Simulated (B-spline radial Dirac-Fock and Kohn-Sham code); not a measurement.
Dipole and non-dipole photoemission parameters of Hs 3d3/2

System: atomic hassium, [Rn] 5f14 6d6 7s2 (predicted ground configuration); threshold 5963.5 eV (orbital energy of the model). The computed values come from an atomic code on a B-spline grid: Dirac-Hartree-Slater photoionisation with a Latter tail; cross sections with all multipoles, angular parameters from the dipole term and its interference with E2.

| hν (eV) | σ (kb) | β | γ | δ |
| --- | --- | --- | --- | --- |
| 6000 | 85.5 | 0.850 | 0.000 | 0.008 |
| 6900 | 70.2 | 0.612 | -0.410 | -0.048 |
| 7710 | ? | ? | ? | ? |
| 7820 | 49.7 | 0.869 | -0.381 | 0.028 |
| 8047.8 | 45.9 | 0.914 | -0.352 | 0.042 |
| 10800 | 19.5 | 1.208 | 0.159 | 0.136 |

**Question.** Give the values at 7710 eV.

**Answer.** σ = 51.7 kb, β = 0.845, γ = -0.393, δ = 0.021.
